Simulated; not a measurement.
These are the eigenvalues of the occupied orbitals of an atom or ion with whole-number occupations (hartree). All-electron calculation, scalar-relativistic Kohn-Sham, LDA (Slater exchange, VWN5 correlation), spin-polarised, spherical densities, finite nucleus; Fermi nuclear charge, rms radius of each element as measured or else 0.836 A^(1/3) + 0.57 fm. Program: a radial shooting solver on a logarithmic mesh with Libxc functionals.

orbital  eigenvalue
1s up     -3698.058
1s down   -3698.047
2s up     -738.3853
2s down   -738.1420
2p up     -638.6677
2p down   -638.4572
3s up     -238.8739
3s down   -238.7071
3p up     -210.5379
3p down   -210.3595
3d up     -183.9036
3d down   -183.6791
4s up     -107.3377
4s down   -106.7783
4p up     -97.01402
4p down   -96.46452
4d up     -86.51780

Which element is it, and in what charge state? The configuration may be excited. Open shells, if any, are filled with parallel spins first.

Answer. Z = 86, radon, charge +45: Rn45+ in [Kr] 4d5. The list shows which subshells hold electrons but not how many an open one holds; the 1s level, -3698.1 hartree, gives Z - s = 86.0 by -(Z - s)^2/2, which with screening and relativity narrows Z to a few neighbours, and the depths of the outer levels then fix element, charge and occupations together.

Timing: the calculation behind this took 0.18 s on one thread (processor not recorded).
